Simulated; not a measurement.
`BC(=C)BO`. Total charge 0; spin multiplicity 1.

```xyz
11

B     1.1332   -0.3550   -0.8976
C    -0.2008   -0.0847   -0.1790
C    -1.3403   -0.4012   -0.8255
B    -0.3057    0.5349    1.2539
O     0.7894    0.8809    1.9650
H     2.1916   -0.0973   -0.3840
H     1.1494   -0.8331   -1.9956
H    -2.3201   -0.2374   -0.3784
H    -1.3346   -0.8348   -1.8237
H    -1.3683    0.7280    1.7794
H     1.6063    0.6997    1.4854
```

Question: List the harmonic frequencies (cm⁻¹, unscaled) at PBE0-D4/def2-TZVP. (Best estimate.)

Answer: The calculation gave: 100, 212, 225, 321, 352, 486, 629, 746, 769, 875, 920, 989, 1017, 1033, 1078, 1177, 1227, 1325, 1387, 1451, 1643, 2541, 2591, 2630, 3111, 3197, 3809.

Question: Is this a minimum?

Answer: Yes, all 27 modes are real.

Question: Give the ideal-gas thermochemistry at 298.15 K and 1 bar (rigid rotor, harmonic oscillator; point group Cs, symmetry number 1).

Answer: Zero-point energy 214.4 kJ/mol; H(298) − E = 233.3 kJ/mol; entropy 319.8 J/(mol·K), of which translation 161.4, rotation 107.2, vibration 51.1; G(298) − E = 137.9 kJ/mol. Modes under 100 cm⁻¹ are hindered rotations or soft bends, so the harmonic entropy is rough.

Wall times of runs on this molecule (11 atoms): PBE0-D4/def2-TZVP relaxation, 21 s; PBE0-D4/def2-TZVP vibrational analysis, 2.2 min. They ran on 2 threads of Intel Xeon Platinum 8581C. The hosts were shared with other jobs. The program was a development build.
